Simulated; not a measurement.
Values are calculated unless marked as measured or tabulated.
The cobalt ion Co2+, 25 electrons, occupied as [Ne] 3s1.75 3p6 3d7 4p0.25 (fractional occupations, a model configuration). Code: a radial shooting solver on a logarithmic mesh with Libxc functionals. Model: scalar-relativistic Kohn-Sham, BLYP, spin-unpolarised, spherical densities, point nucleus.

Radial electron density D(r) = 4 pi r^2 rho(r):

r (bohr),D(r) (e/bohr)
0.003284,1.684
0.00438,2.791
0.005795,4.477
0.007729,7.094
0.01031,10.86
0.01364,15.71
0.01819,21.66
0.02407,27.44
0.03211,31.69
0.04248,32.49
0.05666,29.66
0.07557,26.10
0.09999,26.58
0.1334,32.32
0.1764,36.59
0.2353,31.52
0.3139,20.02
0.4153,14.56
0.5539,17.21
0.7329,17.81
0.9775,12.05
1.304,5.468
1.725,1.942
2.301,0.5932
3.044,0.1817
4.06,0.04770
5.372,0.008231
7.165,0.0005571

D(r) has 3 maxima, at r = 0.0392, 0.179, 0.655 bohr, and minima at 0.0852, 0.422 bohr, inside which lie 2.11, 10.79 electrons.

The run behind this took 0.13 s of wall time on one thread (processor not recorded).
